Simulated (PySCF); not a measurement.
H4O, SMILES [OH4+2], charge +2. Heavy atoms are numbered as in [OH4+2:1]. Hydrogens are named by the atom that carries them.

The structure is a stationary point at r2SCAN-D4/def2-TZVPD.

These are PBE/def2-TZVPD in PySCF values and carry that method's errors.

Mulliken values depend strongly on the basis, most of all with diffuse functions as here. ESP charges are fitted to the potential on shells at 1.4 to 2.0 van der Waals radii. Atomic charges (e), one atom of each kind:

| atom | meta-Löwdin | ESP fit | IAO | Mulliken |
|---|---|---|---|---|
| O1 (OH4) | -0.18 | (withheld) | -0.27 | -0.35 |
| H on O1 | 0.54 | (withheld) | 0.57 | 0.59 |

**Question.** Fill in the missing entries. (The exact figures need the calculation; the answer reports its results.)

**Answer.** 
- O1 (OH4), ESP fit: -0.71
- H on O1, ESP fit: 0.68
